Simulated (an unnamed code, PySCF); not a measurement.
C4H3BrClF, SMILES C=C=C(Cl)[C@H](F)Br. Atoms are numbered in the order given.

```xyz
10

C      3.0430    -0.6270    -0.9696
C      1.8132    -0.7585    -0.5505
C      0.5750    -0.8853    -0.1411
Cl     0.1220    -2.0040     1.1297
C     -0.5702    -0.1051    -0.7149
F     -0.2052     0.5235    -1.8527
Br    -1.2193     1.2489     0.5858
H      3.4337    -1.2340    -1.7947
H      3.7243     0.0994    -0.5108
H     -1.4441    -0.7460    -0.8969
```

The structure is a stationary point at B3LYP-D3(BJ)/def2-SVP. The structure was generated by enumeration; whether it is a known compound was not checked. Other conformers were not sampled.

Two levels are set side by side: PBE-D3(BJ)/def2-SVP (unnamed code) and B3LYP-D3(BJ)/def2-SVP (unnamed code). Each level has its own optimised geometry; the coordinates shown are those of the second. Frequencies come from the Hessian of PySCF at each geometry. Differences are taken from unrounded values.

```
quantity                            B3LYP-D3(BJ)
----------------------------------  ------------
mean bond length (Å)                       1.389
bond C1–C2 (Å)                             1.306
bond C2–C3 (Å)                             1.310
bond C3–Cl4 (Å)                            1.753
bond C3–C5 (Å)                             1.500
bond C5–F6 (Å)                             1.350
bond C5–Br7 (Å)                            1.987
bond C1–H8 (Å)                             1.096
bond C1–H9 (Å)                             1.096
bond C5–H10 (Å)                            1.099
highest harmonic wavenumber (cm⁻¹)          3201
mean harmonic wavenumber (cm⁻¹)             1061
zero-point energy (kcal/mol)               36.39
```

What does PBE-D3(BJ) give, and how far is it from B3LYP-D3(BJ)? (The exact figures need the calculation; the answer reports its results.)


```json
[
 {"quantity": "mean bond length (Å)", "PBE-D3(BJ)": "1.395", "PBE-D3(BJ) minus B3LYP-D3(BJ)": "0.006"},
 {"quantity": "bond C1–C2 (Å)", "PBE-D3(BJ)": "1.314", "PBE-D3(BJ) minus B3LYP-D3(BJ)": "0.008"},
 {"quantity": "bond C2–C3 (Å)", "PBE-D3(BJ)": "1.320", "PBE-D3(BJ) minus B3LYP-D3(BJ)": "0.010"},
 {"quantity": "bond C3–Cl4 (Å)", "PBE-D3(BJ)": "1.751", "PBE-D3(BJ) minus B3LYP-D3(BJ)": "-0.002"},
 {"quantity": "bond C3–C5 (Å)", "PBE-D3(BJ)": "1.503", "PBE-D3(BJ) minus B3LYP-D3(BJ)": "0.003"},
 {"quantity": "bond C5–F6 (Å)", "PBE-D3(BJ)": "1.356", "PBE-D3(BJ) minus B3LYP-D3(BJ)": "0.005"},
 {"quantity": "bond C5–Br7 (Å)", "PBE-D3(BJ)": "1.994", "PBE-D3(BJ) minus B3LYP-D3(BJ)": "0.007"},
 {"quantity": "bond C1–H8 (Å)", "PBE-D3(BJ)": "1.105", "PBE-D3(BJ) minus B3LYP-D3(BJ)": "0.008"},
 {"quantity": "bond C1–H9 (Å)", "PBE-D3(BJ)": "1.105", "PBE-D3(BJ) minus B3LYP-D3(BJ)": "0.008"},
 {"quantity": "bond C5–H10 (Å)", "PBE-D3(BJ)": "1.109", "PBE-D3(BJ) minus B3LYP-D3(BJ)": "0.010"},
 {"quantity": "highest harmonic wavenumber (cm⁻¹)", "PBE-D3(BJ)": "3134", "PBE-D3(BJ) minus B3LYP-D3(BJ)": "-68"},
 {"quantity": "mean harmonic wavenumber (cm⁻¹)", "PBE-D3(BJ)": "1028", "PBE-D3(BJ) minus B3LYP-D3(BJ)": "-33"},
 {"quantity": "zero-point energy (kcal/mol)", "PBE-D3(BJ)": "35.27", "PBE-D3(BJ) minus B3LYP-D3(BJ)": "-1.12"}
]
```

Exact exchange shortens and stiffens bonds; PBE has none. Differences between two approximate levels are no errors against the true value.
